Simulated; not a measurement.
All-electron atom: Pm4+ in [Xe] 4f3. Calculated with a radial shooting solver on a logarithmic mesh with Libxc functionals: Dirac Kohn-Sham, PBEsol, spin-unpolarised, spherical densities, point nucleus; open shells fill j = l - 1/2 first.

Normalised radial functions P(r) = r R(r) (large component), r in bohr:

r	5p3/2
0.001637	0.0015
0.002165	0.0025
0.002865	0.0043
0.003761	0.0070
0.004976	0.0117
0.006531	0.0189
0.008642	0.0306
0.01134	0.0478
0.01501	0.0735
0.01986	0.1087
0.02607	0.1509
0.03449	0.1960
0.04527	0.2268
0.0599	0.2194
0.07862	0.1456
0.104	-0.0107
0.1376	-0.2072
0.1807	-0.3288
0.239	-0.2477
0.3138	0.0577
0.4151	0.4103
0.5449	0.4730
0.721	0.0945
0.954	-0.5037
1.252	-0.8961
1.657	-0.8777
2.175	-0.5624
2.877	-0.2284
3.777	-0.0578
4.997	-0.0072

5p3/2: eigenvalue -62.504 eV, 3 radial nodes at r = 0.102, 0.301, 0.755 bohr, <r> = 1.57 bohr, 90 % of the charge inside 2.26 bohr.

The calculation behind this took 0.17 s on one thread (processor not recorded).
